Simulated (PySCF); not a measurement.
C2H13NSi3, SMILES [SiH2](N)[Si@@H](C[SiH3])C. Atoms are numbered in the order given.

```xyz
19

C     -0.9733    -2.3559    -0.2061
Si    -0.0773    -0.7176    -0.5244
C      1.6570    -0.7403     0.2418
Si     2.6420     0.8516     0.0196
Si    -1.3438     1.0421     0.3880
N     -3.0233     0.6653     0.0889
H     -0.4132    -3.2020    -0.6362
H     -1.0897    -2.5391     0.8745
H     -1.9754    -2.3459    -0.6648
H      0.0551    -0.5213    -2.0020
H      2.2320    -1.5823    -0.1828
H      1.5545    -0.9348     1.3242
H      3.9759     0.7675     0.6865
H      1.8915     1.9980     0.6141
H      2.8555     1.1363    -1.4298
H     -0.9597     1.2057     1.8360
H     -1.0599     2.3547    -0.2645
H     -3.3677    -0.2516     0.3603
H     -3.7309     1.3692     0.2832
```

Geometry optimised at B3LYP-D3(BJ)/def2-SVP. The structure was generated by enumeration; whether it is a known compound was not checked. Other conformers were not sampled.

These are M06-2X/def2-TZVP (PySCF) values and carry that method's errors.

ESP charges are fitted to the potential on shells at 1.4 to 2.0 van der Waals radii. Atomic charges (e):

```csv
atom,Löwdin,Mulliken,ESP fit,meta-Löwdin,IAO
C1,-0.47,-0.59,-0.85,-0.58,-0.71
Si2,0.18,0.26,0.61,0.55,0.66
C3,-0.53,-0.58,-0.61,-0.69,-0.84
Si4,0.23,0.19,0.21,0.51,0.65
Si5,0.08,0.24,0.40,0.51,0.63
N6,-0.31,-0.69,-1.05,-0.74,-0.86
H7,0.13,0.16,0.21,0.12,0.15
H8,0.13,0.16,0.20,0.12,0.15
H9,0.13,0.16,0.22,0.12,0.15
H10,-0.02,-0.01,-0.13,-0.10,-0.13
H11,0.15,0.17,0.19,0.13,0.16
H12,0.15,0.18,0.17,0.13,0.16
H13,-0.04,-0.03,-0.05,-0.10,-0.13
H14,-0.03,-0.02,-0.07,-0.10,-0.13
H15,-0.03,-0.02,-0.06,-0.10,-0.13
H16,-0.05,-0.04,-0.12,-0.14,-0.17
H17,-0.03,-0.01,-0.08,-0.10,-0.13
H18,0.16,0.25,0.38,0.23,0.26
H19,0.16,0.25,0.42,0.23,0.26
```

Q: Give the Mayer and Wiberg (Löwdin basis) orders of the bonds. (An estimate is asked for; the answer gives what the named calculation found.)

A: 
```tsv
bond	Mayer	Wiberg
C1–Si2	0.96	1.19
Si2–C3	0.92	1.14
C3–Si4	0.97	1.22
Si2–Si5	0.94	1.01
Si5–N6	1.08	1.53
C1–H7	0.95	0.90
C1–H8	0.94	0.91
C1–H9	0.95	0.90
Si2–H10	0.97	0.89
C3–H11	0.92	0.84
C3–H12	0.92	0.84
Si4–H13	0.97	0.95
Si4–H14	0.96	0.94
Si4–H15	0.97	0.95
Si5–H16	0.93	0.93
Si5–H17	0.96	0.93
N6–H18	0.91	0.96
N6–H19	0.91	0.96
```
